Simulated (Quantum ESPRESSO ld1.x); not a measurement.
The numbers below are computed, except where a source is named.
Pu LXII, 33 electrons, occupied as [Ar] 3d10 4s2 4p3 (the NIST ground configuration). Code: ld1.x of Quantum ESPRESSO 7.5. Model: scalar-relativistic Kohn-Sham, LDA (Slater exchange, Perdew-Wang correlation), spin-polarised, spherical densities, point nucleus; open shells are filled with parallel spins first.

Normalised radial functions P(r) = r R(r), r in bohr:

r	3p down	4s down	4p up
0.0007592	0.0150	0.3034	0.0091
0.0009651	0.0220	0.3523	0.0134
0.001217	0.0318	0.4044	0.0193
0.001547	0.0465	0.4622	0.0283
0.001967	0.0680	0.5219	0.0413
0.002481	0.0978	0.5781	0.0594
0.003153	0.1419	0.6292	0.0862
0.003977	0.2023	0.6642	0.1228
0.005055	0.2897	0.6744	0.1757
0.006375	0.4055	0.6455	0.2456
0.008105	0.5654	0.5593	0.3419
0.01022	0.7639	0.4061	0.4609
0.01299	1.0134	0.1656	0.6090
0.01652	1.2920	-0.1526	0.7716
0.02083	1.5506	-0.5014	0.9166
0.02648	1.7334	-0.8302	1.0055
0.0334	1.7239	-1.0047	0.9650
0.04246	1.3963	-0.9006	0.7144
0.05354	0.6877	-0.4397	0.2282
0.06806	-0.4170	0.3474	-0.4705
0.08584	-1.6223	1.1209	-1.1230
0.1091	-2.6002	1.4422	-1.4036
0.1387	-2.8974	0.8681	-0.9383
0.1749	-2.4371	-0.4389	0.2086
0.2224	-1.5139	-1.8102	1.5499
0.2805	-0.6870	-2.2943	2.2056
0.3565	-0.2010	-1.7404	1.8604
0.4496	-0.0375	-0.8397	1.0041
0.5716	-0.0035	-0.2324	0.3179
0.7209	-0.0002	-0.0364	0.0582
0.9164	0.0000	-0.0025	0.0048

3p down: eigenvalue -8215.0 eV, 1 radial node at r = 0.0626 bohr, <r> = 0.145 bohr, 90 % of the charge inside 0.216 bohr. 4s down: eigenvalue -4545.6 eV, 3 radial nodes at r = 0.0148, 0.0617, 0.163 bohr, <r> = 0.279 bohr, 90 % of the charge inside 0.394 bohr. 4p up: eigenvalue -4139.9 eV, 2 radial nodes at r = 0.0582, 0.169 bohr, <r> = 0.292 bohr, 90 % of the charge inside 0.416 bohr.

Time and hardware: the run behind this took 0.83 s (wall time) on one thread of Intel Xeon at 2.6 GHz. The host was shared with other jobs, which can slow a run.
